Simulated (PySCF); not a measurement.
Ligands exchanged one at a time, In CH3-SH. Isolated molecules, 0 K electronic values unless said otherwise. One relaxed conformer stands for each flexible species; it need not be the lowest. Strings in code marks are SMILES.

The HOMO from two functionals at the same geometries (PBE0-D4/def2-TZVP), both in PySCF: PBE-D3(BJ)/def2-TZVP and PBE0-D4/def2-TZVP. 

```
species                                                                                         PBE-D3(BJ)/def2-TZVP (eV)  PBE0-D4/def2-TZVP (eV)
----------------------------------------------------------------------------------------------  -------------------------  ----------------------
0 of 3 CH3 replaced by SH (`[CH3][In]([CH3])[CH3]`)                                                                 -5.85                   -6.99
1 of 3 CH3 replaced by SH (`[CH3][In]([CH3])[SH]` (C–In–S–H torsion 0°))                                            -5.87                   -7.03
2 of 3 CH3 replaced by SH (`[CH3][In]([SH])[SH]` (S–In–S–H torsion 180°, S–In–S–H torsion 0°))                      -6.04                   -7.23
```

Over these rows, drawn at random from the members with no instability flagged (it was tested for open shells, ions and some series alone), PBE minus PBE0-D4: mean +1.17 eV, from +1.14 eV to +1.19 eV.
